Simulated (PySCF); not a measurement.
H2AsBF2 (SMILES FB(F)[AsH2]), singlet, at a GFN2-xTB geometry.

PySCF was given this input:
```python
from pyscf import gto, scf, dft, tdscf

mol = gto.M(
    atom='''
B     0.758288    0.616239   -0.178636
As   -0.768122   -0.632709    0.228352
H    -0.437938   -1.530715   -0.925185
H    -1.725950    0.140872   -0.626179
F     0.651615    1.930586   -0.128184
F     1.983993    0.201419   -0.437490
''',
    basis='6-31g',
    charge=0,
    spin=0,
    verbose=4,
)

mf = dft.RKS(mol)
mf.xc = 'bhandhlyp'
mf.kernel()
td = mf.TDA()
td.nstates = 5
td.kernel()
td.analyze()
```

Question: Give the number of basis functions at the level BHANDHLYP/6-31G, TDA (PySCF).

Answer: 58

Question: Predict the excitation energies found from BHANDHLYP/6-31G, TDA.

Answer: 7.05, 7.60, 8.49, 8.57, 9.24 eV

Question: What is the computed total energy (BHANDHLYP/6-31G, TDA)?

Answer: -2461.1896 Eh

Question: Give the nuclear repulsion energy at the level BHANDHLYP/6-31G, TDA.

Answer: 236.7098 Eh

Question: Roughly what does it cost on one core?

Answer: about 20 core-seconds (a rough figure).
